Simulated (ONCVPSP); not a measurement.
# ruthenium (Ru): ONCV pseudisation with LDA (Perdew-Zunger), scalar-relativistic reference atom.

ONCVPSP 4.0.1 was run on this input:

```
# ATOM AND REFERENCE CONFIGURATION
# atsym  z   nc   nv     iexc    psfile
  Ru 44.00    8    1        3      upf
#
#   n    l    f
    1    0    2.00
    2    0    2.00
    2    1    6.00
    3    0    2.00
    3    1    6.00
    3    2   10.00
    4    0    2.00
    4    1    6.00
    4    2    8.00
#
# PSEUDOPOTENTIAL AND OPTIMIZATION
# lmax
    2
#
#   l,   rc,      ep,       ncon, nbas, qcut
    0    1.75    0.09    4    7    4.80
    1    2.35    0.14    4    8    2.80
    2    2.20    0.00    4    9    7.60
#
# LOCAL POTENTIAL
# lloc, lpopt,  rc(5),   dvloc0
    4    5    1.55    0.00
#
# VANDERBILT-KLEINMAN-BYLANDER PROJECTORs
# l, nproj, debl
    0    2    1.40
    1    2    1.50
    2    2    1.80
#
# MODEL CORE CHARGE
# icmod, fcfact, rcfact
    2    0.40    0.60
#
# LOG DERIVATIVE ANALYSIS
# epsh1, epsh2, depsh
   -2.00    5.00    0.02
#
# OUTPUT GRID
# rlmax, drl
    6.00    0.01
#
# TEST CONFIGURATIONS
# ncnf
    4
# nvcnf
#   n    l    f
    2
    4    2    7.00
    5    0    1.00
#
    1
    4    2    7.00
#
    1
    4    2    6.00
#
    2
    4    2    6.00
    5    0    1.00
#
```

Command:

```bash
oncvpsp.x < Ru.dat > Ru.out
```

Output (shortened: citation, most of the input echo, consistency checks and plot data are left out):

```
ONCVPSP  (Optimized Norm-Conservinng Vanderbilt PSeudopotential)
scalar-relativistic version 4.0.1

#   n    l    f        energy (Ha)
    1    0    2.00    -8.0502504E+02
    2    0    2.00    -1.1568418E+02
    2    1    6.00    -1.0367178E+02
    3    0    2.00    -2.0265962E+01
    3    1    6.00    -1.6318401E+01
    3    2   10.00    -9.9451212E+00
    4    0    2.00    -2.7090770E+00
    4    1    6.00    -1.6136365E+00
    4    2    8.00    -1.2462775E-01

Reference configufation results
  iterations    35
  all-electron total energy (Ha)   -4.52628686D+03

Begin loop to  construct optimized pseudo wave functions
and semi-local pseudopoentials for all angular momenta

   Wellstate for l =  0  n =  5
     eigenvalue =   0.0900
     asymptotic potential =   0.5900
     half-point radius =  2.9977

   Wellstate for l =  0  n =  6
     eigenvalue =   1.4900
     asymptotic potential =   1.9900
     half-point radius =  3.4281

Calculating optimized projector #   1

 for l=   0

    Fraction of norm inside rc  0.127664
    Optimizing pswf for qcut=   4.80 a_B^-1,  ecut=  11.54 Ha

optimize: ERROR ps0norm > uunorm, code will stop
```

The run stopped because the continuity conditions at rc already need more norm inside rc than the all-electron wave has, so norm conservation cannot be met.

The run took about 0.31 s on one core of a shared server CPU.
